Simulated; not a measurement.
Reactions of C$_{2}$H$_{7}$FInN, SMILES `C[N](C)[InH][F]`.

Calculated with an electronic-structure code (gas phase, PBE0-D4/def2-TZVP geometries, no zero-point term in ΔE). CCSD(T)/CBS adds triple-zeta CCSD(T) − MP2 to the extrapolated MP2 energy (def2 sets, frozen cores). Elements past krypton have def2 core potentials. For Cd, I, In, Sn outer-core shells are correlated without core-valence functions, which leaves a few kJ/mol of doubt a bond. Each species was taken in one conformer, which may not be the lowest.

Order these by ΔE at CCSD(T)/CBS, lowest first. (An estimate is asked.)
A. `C[N](C)[InH][F]` + `[CH2]1[NH][SnH2]1` → `C[N]1[CH2][SnH2]1` + `C[NH][InH][F]`
B. `C[N](C)[InH][F]` → `C[NH][In]([CH3])[F]`
C. `C[N](C)[InH][F]` + HI → `[F][InH][I]` + `CNC`
D. `C[N](C)[InH][F]` + `[NH2][Cd][SH]` → `C[S][Cd][NH2]` + `C[NH][InH][F]`
E. `C[N](C)[InH][F]` → `[F][InH2]` + `C=NC`

C (-30.6 kcal/mol), B (-13.5 kcal/mol), A (-2.3 kcal/mol), D (+0.1 kcal/mol), E (+31.4 kcal/mol).

Largest T1 diagnostic: 0.016, for `[F][InH2]`.

Wall-clock times of runs on species here: PBE0-D4/def2-TZVP vibrational analysis (12 runs), 3.6 s to 2.1 min each. They ran on 2 to 4 threads of various AMD EPYC, Arm Neoverse and Intel Xeon processors (where recorded), plus one NVIDIA H100 GPU for one of the runs. Some shared hosts and GPUs; development build.
